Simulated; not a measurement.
The dubnium ion Db2+ inside a hard spherical wall (all orbitals vanish at R), configuration held at [Rn] 5f14 6d2 7s1 and not refilled when levels cross. Method: scalar-relativistic Kohn-Sham, PBE, spin-polarised, spherical densities, finite nucleus; open shells are filled with parallel spins first (spin-orbit coupling, left out, can overturn this in heavy ions); Fermi nuclear charge, rms radius 5.96 fm (estimated from 0.836 A^(1/3) + 0.57 fm); computed with a radial shooting solver on a logarithmic mesh with Libxc functionals. Eigenvalues in eV for spin up, with the zero of energy where the potential of the charges vanishes at infinity; a dash marks a level that is unbound or too diffuse for the functional's potential to be trusted. A positive occupied level is held by the wall or, in an anion where self-interaction has pushed it up, behind a barrier. The pressure on the wall is -dE/dV.

R (bohr),E (hartree),kinetic (hartree),e(6p),e(5f),e(7s),e(6d),"e(7p, empty)","e(7d, empty)",pressure (GPa)
free,-39447.4126,49649.194,-54.715,-41.100,-21.479,-19.456,-13.259,-,0
20,-39447.4126,49649.194,-54.715,-41.100,-21.479,-19.456,-13.259,-,< 0.0001
15,-39447.4126,49649.194,-54.715,-41.100,-21.479,-19.456,-13.259,-,< 0.0001
10,-39447.4126,49649.194,-54.715,-41.100,-21.479,-19.456,-13.255,-6.406,0.000118
8,-39447.4124,49649.196,-54.707,-41.091,-21.472,-19.448,-13.189,-5.585,0.0112
7,-39447.4115,49649.209,-54.670,-41.051,-21.433,-19.414,-12.986,-4.354,0.101
5,-39447.3704,49649.544,-53.909,-40.217,-20.343,-18.626,-9.934,4.557,6.77
4,-39447.1804,49650.675,-52.129,-38.191,-16.479,-16.306,-2.040,20.004,58.2
3,-39445.9736,49656.878,-46.036,-31.271,1.880,-6.620,28.171,65.777,744
2,-39433.1019,49714.660,-6.192,4.697,120.36,53.533,184.41,259.39,22300
1.5,-39385.1649,49902.181,108.55,80.488,401.58,206.80,516.48,631.10,211000

Timing: 11 timed runs behind this needed 0.31 to 0.46 s of wall time each (median 0.36 s), on one thread (processor not recorded).
